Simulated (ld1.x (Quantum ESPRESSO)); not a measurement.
## plutonium: TM semilocal pseudisation with PBE, scalar-relativistic reference atom.

- Element: Pu
- Generator: ld1.x (Quantum ESPRESSO) 7.5
- Type: norm-conserving Troullier–Martins (semilocal form)
- Functional: PBE
- Relativity: scalar-relativistic
- Frozen core: [Xe] 4f14 5d10
- Valence charge: 16
- Reference configuration: 5f6 6s2 6p6 6d0 7s2 7p0
- Partial waves: 6s (bound): rc 1.90 bohr; 6p (bound): rc 2.80 bohr; 5f (bound): rc 1.70 bohr; 6d (bound, empty): rc 3.15 bohr
- Local potential: the d channel
- Core correction: Bessel-smoothed model core inside 1.25 bohr

Occupied shells without a wave of their own: 7s. They enter only through the test configuration that unscreens the potential, and ld1.x also counts them in the model core charge.

Poles of the logarithmic derivatives, all-electron (AE) and pseudo (PS). s: poles at -3.6, 1.4 (AE) and -3.6, 1.1 (PS) Ry. p: poles at -1.6, 2.8 (AE) and -1.6, 2.2 (PS) Ry. d: poles at 0.6, 5.0 (AE) and 0.6, 4.6 (PS) Ry. f: poles at -0.1, 3.0 (AE) and -0.1, 3.1 (PS) Ry. Test radius 3.41 bohr.

* Cutoffs needed: 100 Ry and 110 Ry (the cutoffs (Ry, on a coarse ladder) from which the occupation-weighted sum of valence levels, in a spherical-Bessel basis at the reference potential, stays within 10 and 1 mRy of its value at 400 Ry)
* Ghost test: no extra level below or beside the all-electron valence levels (s, p, f, d tested); the semilocal form is local in each channel, so this says nothing of the separable form that plane-wave codes build from it (spherical-Bessel basis up to 400 Ry, 20 bohr box)
* Configuration tests: 2 of 7 tests not solved or not reliable; not counted: 5f6 6s2 6p6 6d0 7s1 7p1 (solver errors, printed error -1429 eV); 5f6 6s2 6p6 6d0 7s0 7p2 (solver errors, printed error -8.9 eV)

The potential misses its own reference levels by up to 0.3 eV. ld1.x takes every shell without a wave as core, so the model core holds the 7s electrons as well and exchange and correlation see them twice. This cancels in the reference configuration, but the file is broken for other ones, and its errors say nothing about a proper core correction.

The run behind this took 3.6 s of wall time on one thread (processor not recorded).
